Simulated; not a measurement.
Coupled-cluster diagnostics for CuI2.

Geometry of the doublet (PBE-D4/def2-TZVP):

```xyz
3

Cu   -0.0002   -0.0004    0.0002
I     1.3349    0.5408    1.9241
I    -1.3347   -0.5404   -1.9243
```

In the def2 sets I takes a core potential; there is no spin–orbit coupling. Correlated methods freeze 17 core orbitals; core or outer-core shells of I are correlated, in sets that lack core-valence functions. In CCSD on the charge 0 quartet the largest single amplitude is 0.31, so its Hartree–Fock determinant may place the open shell otherwise than the density functionals do. The geometry of the doublet was relaxed on an unsound state (an occupied level 0.01 eV above an empty one). In the quartet, I2 and I3 lie 3.16 Å apart (atoms count from 1), so these atoms are partly bonded to each other. The structure comes from a short search, and lower isomers may exist.

Geometry of the charge 0 quartet (PBE-D4/def2-TZVP):

| atom | x (Å) | y (Å) | z (Å) |
| --- | --- | --- | --- |
| Cu1 | -1.257 | -0.083 | 0.771 |
| I2 | -0.069 | 1.009 | -1.419 |
| I3 | 1.326 | -0.926 | 0.648 |

Task: Estimate the CCSD(T) correlation energy, the shares of MP2 and (T), T1 and the reference's ⟨S²⟩ for: charge 0, doublet, own geometry in def2-SVP; charge 0, quartet, own geometry in def2-SVP; and the rough time on 4 threads of Arm Neoverse N1 on a shared host.

Result: 
```json
{"state": "charge 0, doublet, own geometry", "basis": "def2-SVP", "correlation (eV)": "-13.073", "MP2 share (%)": "94.0", "(T) share (%)": "2.8", "T1": "0.034", "⟨S²⟩ (pure)": "0.76 (0.75)", "wall time": "13 s"}
{"state": "charge 0, quartet, own geometry", "basis": "def2-SVP", "correlation (eV)": "-12.851", "MP2 share (%)": "93.1", "(T) share (%)": "3.2", "T1": "0.036", "⟨S²⟩ (pure)": "3.77 (3.75)", "wall time": "12 s"}
```
Customary marks for T1 are 0.02 (closed shells), 0.045 (open shells) and about 0.05 (3d metals). T1 exceeds 0.02 in 2 of 2 rows and 0.045 in 0; the higher it lies, the less the single-reference result can be trusted.
